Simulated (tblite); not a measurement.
C₂HCl₂, charge +1, singlet, geometry from GFN2-xTB (a state made from the parent by changing its charge); GFN1-xTB with ALPB(water) (tblite 0.6.0).

Input for tblite:
```
$ tblite run mol.xyz --method gfn1 --charge 1 --spin 0 --alpb water --json tblite.json --no-restart

# file mol.xyz
5

Cl     2.12804866    -0.17491838     0.03181519
C      0.62387817     0.20128177     0.02174947
C     -0.59492509     0.60303816     0.01836077
Cl    -2.09549450    -0.20869094    -0.05006464
H     -0.72713936     1.69543894     0.06957912
```

Write the output that tblite gives for this input, abridged.


```
xTB calculator
 | screened Coulomb repulsion
 | Coulomb electrostatics
 |  * isotropic Klopman-Ohno-Mataga-Nishimoto electrostatics
 |  * onsite third-order electrostatics
 | DFT-D3(BJ) dispersion correction
 | Interactions (3)
 | [1] alpb/gbsa reaction field model
 | [2] cds contribution to solvation
 | [3] empirical free energy shift and standard state/solvent correction

halogen bonding energy    0.0000000000000E+00 Eh
repulsion energy          1.1952645704310E-01 Eh
dispersion energy        -1.7147166370252E-03 Eh
interaction energy        5.9660932375475E-05 Eh
number of electrons       2.2000000000000E+01 e
integral cutoff           1.9731147476801E+01 bohr

------------------------------------------------------------
  cycle        total energy    energy error   density error
------------------------------------------------------------
      1     -12.71789634603  -1.2835768E+01   5.5511973E-01
      2     -12.75363594991  -3.5739604E-02   2.8192118E-01
      3     -12.75366474291  -2.8793002E-05   1.4127074E-01
      4     -12.75775694884  -4.0922059E-03   1.8051524E-02
      5     -12.75794874976  -1.9180092E-04   5.3363950E-03
      6     -12.75796854776  -1.9797999E-05   2.0903351E-04
      7     -12.75796860572  -5.7967613E-08   4.3373115E-05
      8     -12.75796860631  -5.8664007E-10   6.4333269E-06
------------------------------------------------------------

electronic energy        -1.2875840007650E+01 Eh
total energy             -1.2757968606311E+01 Eh

Post processing:
 | Mayer-Wiberg bond orders

[Info] JSON dump of results written to 'tblite.json'
```
